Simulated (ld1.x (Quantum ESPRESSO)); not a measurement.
# iridium: excitation energies, all-electron against TM

* Element: Ir (Z = 77)
* Generator: ld1.x (Quantum ESPRESSO) 7.5
* Type: norm-conserving Troullier–Martins (Kleinman–Bylander form)
* Functional: BLYP
* Relativity: fully relativistic
* Frozen core: [Kr] 4d10 4f14
* Valence charge: 17
* Reference configuration: 5s2 5p6 5d7 6s2 6p0
* Partial waves: 5p (bound): rc 1.50 bohr; 5d (bound): rc 1.80 bohr; 5s (bound): rc 1.55 bohr
* Local potential: the s channel
* Core correction: a·sin(br)/r model core inside 0.75 bohr

Open shells are filled in proportion to 2j + 1 (rel_dist='average').

Occupied shells without a wave of their own: 6s. They enter only through the test configuration that unscreens the potential, and ld1.x also counts them in the model core charge.

Energies are relative to the spin-unpolarised reference configuration 5s2 5p6 5d7 6s2 6p0; without spin polarisation the order of configurations can differ from experiment. The frozen-core shift is the all-electron ΔE with the core orbitals held at their reference shape minus the fully relaxed ΔE.

ld1.x takes every shell without a wave as core, so the model core holds the 6s electrons as well and exchange and correlation see them twice. This cancels in the reference configuration, but the file is broken for other ones, and its errors say nothing about a proper core correction.

```tsv
valence configuration	charge	ΔE all-electron (eV)	error AE − PS (meV)	frozen-core shift (meV)
5s2 5p6 5d7 6s1 6p0	+1	9.855	-2924	+0.1
5s2 5p6 5d7 6s0 6p0	+2	27.401	-7148	+0.3
5s2 5p6 5d6 6s0 6p0	+3	57.840	-9533	+5.0
5s2 5p5 5d7 6s2 6p0	+1	61.667	-199	+37
5s2 5p6 5d7 6s1.5 6p0	+0.5	4.012	-1311	-0.2
5s2 5p6 5d8 6s1 6p0	0	-0.260	-2048	+1.1
5s2 5p6 5d6 6s2 6p1	0	6.980	+209	+1.8
```

Levels in the configuration 5s2 5p6 5d8 6s1 6p0:

| level | all-electron (eV) | pseudo (eV) |
| --- | --- | --- |
| 5s j=1/2 | -95.169 | -96.328 |
| 5p j=1/2 | -62.043 | -63.052 |
| 5p j=3/2 | -48.512 | -49.430 |
| 5d j=3/2 | -6.026 | -6.688 |
| 5d j=5/2 | -4.884 | -5.516 |
| 6s j=1/2 | -5.546 | -8.052 |

These tests converged, but a pseudo level misses the all-electron one widely, so the file describes the atom poorly there or has found another state: 5s2 5p6 5d7 6s1 6p0: 6s by 3.5 eV; 5s2 5p6 5d7 6s0 6p0: 5d by 2.2 eV; 5s2 5p6 5d6 6s0 6p0: 5d by 2.5 eV; 5s2 5p5 5d7 6s2 6p0: 6s by 3.6 eV; 5s2 5p6 5d7 6s1.5 6p0: 6s by 2.9 eV; 5s2 5p6 5d8 6s1 6p0: 6s by 2.5 eV; 5s2 5p6 5d6 6s2 6p1: 6s by 2.7 eV. A variational frozen-core shift is positive and of second order in the change. This column holds negative values, so the frozen-core run of ld1.x carries numerical noise or an error of first order here, and the column gives no more than the rough size of the effect.

The potential misses its own reference levels by up to 2.3 eV, so it is not fit for use.

The calculation behind this took 4.3 s (wall time) on one thread (processor not recorded).
